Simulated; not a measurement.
Ac II, configuration [Rn] 5f0.5 7s0.5 7p1 (fractional occupations, a model configuration).

Calculated with a radial shooting solver on a logarithmic mesh with Libxc functionals: non-relativistic Kohn-Sham, BLYP, spin-unpolarised, spherical densities, point nucleus; relativity is left out, which matters for an element this heavy.

Energy parts (hartree):
| part | energy |
|---|---|
| total | -23726.7765 |
| kinetic | 23722.6124 |
| electron-nucleus | -56282.9232 |
| Hartree | 9246.7556 |
| exchange-correlation | -413.2213 |

Orbitals (lengths in bohr, moments of r in powers of bohr; <r^-3> diverges for s and p1/2):
orbital  occ.  eigenvalue (hartree)  <r^-3>
1s          2             -3445.686       -
2s          2             -593.1223       -
2p          6             -573.1286   25360
3s          2             -147.5512       -
3p          6             -137.8479    5693
3d         10             -119.7165    1031
4s          2             -36.36069       -
4p          6             -31.94677    1439
4d         10             -23.73694   237.5
4f         14             -12.42678   59.28
5s          2              -7.88368       -
5p          6              -6.23322   324.6
5d         10              -3.39126   43.15
5f        0.5              -0.39630   4.273
6s          2              -1.39891       -
6p          6              -0.95135   51.35
7s        0.5              -0.30027       -
7p          1              -0.20904   6.686

The highest occupied level is 7p at -5.688 eV. Virial ratio -V/T = 2.00018. The electron density at the nucleus is 5.083e+05 e/bohr^3.

Time and hardware: the run behind this needed 0.16 s of wall time on one thread (processor not recorded).
